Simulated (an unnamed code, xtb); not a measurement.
One start, two levels: Ga3O2, start arrangement: trigonal bipyramid, atoms in the order Ga-Ga-Ga-O-O.

```xyz
5

Ga    -0.0641     0.8938    -0.8205
Ga    -0.9671    -0.2656     0.6858
Ga     1.0312    -0.6282     0.1346
O      0.5333     1.1304     1.1898
O     -0.5333    -1.1304    -1.1898
```
Charge 0, spin multiplicity 2.

With GFN2-xTB as run in xtb the first stationary point (minimum) lies 142.9 kcal/mol below the start; the atoms rearrange to a network that is three-dimensional, 6 bonds (3 Ga with 2 neighbours, 2 O with 3 neighbours); point group D3h.

Q: What does PBE-D3(BJ)/def2-TZVP, unrestricted (unnamed code) give from the same start?

A: A different structure: the first stationary point (saddle of order 2, 130i, 88i cm⁻¹; C2v) lies 136.9 kcal/mol below the start; after following the imaginary mode down by a further 23.3 kcal/mol, the atoms rearrange to a network that is planar, 5 bonds (1 Ga with 1 neighbour, 2 Ga with 2 neighbours, 1 O with 2 neighbours, 1 O with 3 neighbours); point group C2v.
Bonds (Å): Ga1–O4 1.854, Ga1–O5 2.045, Ga2–O4 1.854, Ga2–O5 2.045, Ga3–O5 1.869; angles (°): O4–Ga1–O5 86.6, O4–Ga2–O5 86.6, Ga1–O4–Ga2 99.4, Ga1–O5–Ga2 87.5, Ga1–O5–Ga3 136.3, Ga2–O5–Ga3 136.3. The multiplicity was held at 2; other spin states were not compared, and one may lie lower.
GFN2-xTB: This xTB method has no spin polarisation; the multiplicity only sets the occupations.
PBE-D3(BJ): <S²> = 0.75. Bonds are judged by distance (1.2 times the sum of covalent radii, 1.32 for bridging hydrogen, 1.5 where pieces are held stiffly; atoms across a flat four-ring of two O, N, S or halogen bridges, and doubly bridged s-block atoms, are not joined).
